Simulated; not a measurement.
Results of a calculation; reference values are marked as such.
All-electron atom: Hs3+ in [Rn] 5f14 6d3 7s2 (not the ground configuration). Level of theory: Dirac Kohn-Sham, BLYP, spin-unpolarised, spherical densities, point nucleus; open shells fill j = l - 1/2 first (a radial shooting solver on a logarithmic mesh with Libxc functionals).

Normalised radial functions P(r) = r R(r) (large component), r in bohr:

r            6s1/2    5f5/2    5f7/2
0.0005404   0.0955   0.0000   0.0000
0.0006291   0.1034   0.0000   0.0000
0.0007383   0.1121   0.0000   0.0000
0.0008595   0.1208   0.0000   0.0000
0.001001    0.1297   0.0000   0.0000
0.001165    0.1387   0.0000   0.0000
0.001356    0.1476   0.0000   0.0000
0.001591    0.1566   0.0000   0.0000
0.001853    0.1646   0.0000   0.0000
0.002157    0.1715   0.0000   0.0000
0.002511    0.1769   0.0000   0.0000
0.002923    0.1803   0.0000   0.0000
0.003403    0.1808   0.0000   0.0000
0.003993    0.1775   0.0000   0.0000
0.004649    0.1697   0.0000   0.0000
0.005412    0.1564   0.0001   0.0000
0.0063      0.1366   0.0001   0.0001
0.007334    0.1096   0.0002   0.0001
0.008607    0.0728   0.0003   0.0002
0.01002     0.0299   0.0005   0.0004
0.01166    -0.0201   0.0009   0.0007
0.01358    -0.0752   0.0015   0.0011
0.01581    -0.1320   0.0025   0.0019
0.01855    -0.1883   0.0043   0.0034
0.0216     -0.2313   0.0071   0.0057
0.02514    -0.2557   0.0115   0.0095
0.02927    -0.2530   0.0185   0.0156
0.03407    -0.2157   0.0294   0.0252
0.03999    -0.1351   0.0470   0.0410
0.04655    -0.0230   0.0720   0.0638
0.05419     0.1105   0.1080   0.0970
0.06309     0.2408   0.1578   0.1437
0.07345     0.3347   0.2241   0.2064
0.0855      0.3568   0.3075   0.2864
0.1003      0.2748   0.4111   0.3872
0.1168      0.0968   0.5164   0.4915
0.136      -0.1412   0.6137   0.5903
0.1583     -0.3660   0.6815   0.6633
0.1843     -0.4871   0.6940   0.6848
0.2163     -0.4236   0.6195   0.6238
0.2518     -0.1700   0.4483   0.4675
0.2931      0.1980   0.1799   0.2138
0.3412      0.5380  -0.1619  -0.1166
0.3972      0.6936  -0.5311  -0.4803
0.4662      0.5531  -0.8841  -0.8356
0.5427      0.1504  -1.1254  -1.0869
0.6318     -0.3818  -1.2380  -1.2145
0.7355     -0.8650  -1.2180  -1.2113
0.8562     -1.1572  -1.0907  -1.0991
1.005      -1.2024  -0.8862  -0.9060
1.17       -1.0388  -0.6701  -0.6953
1.362      -0.7701  -0.4677  -0.4933
1.585      -0.4933  -0.3004  -0.3228
1.846      -0.2723  -0.1765  -0.1937
2.149      -0.1283  -0.0939  -0.1056
2.521      -0.0481  -0.0428  -0.0496
2.935      -0.0155  -0.0177  -0.0212
3.417      -0.0040  -0.0063  -0.0078
3.978      -0.0008  -0.0019  -0.0024
4.631      -0.0001  -0.0004  -0.0006
5.435      0.0000  -0.0001  -0.0001
6.327      0.0000  0.0000  0.0000
7.365      0.0000  0.0000  0.0000

6s1/2: eigenvalue -137.72 eV, 5 radial nodes at r = 0.0110, 0.0478, 0.125, 0.271, 0.567 bohr, <r> = 1.02 bohr, 90 % of the charge inside 1.44 bohr. 5f5/2: eigenvalue -77.737 eV, 1 radial node at r = 0.318 bohr, <r> = 0.791 bohr, 90 % of the charge inside 1.21 bohr. 5f7/2: eigenvalue -73.235 eV, 1 radial node at r = 0.324 bohr, <r> = 0.812 bohr, 90 % of the charge inside 1.24 bohr.

Timing: the calculation behind this took 0.24 s of wall time on one thread (processor not recorded).
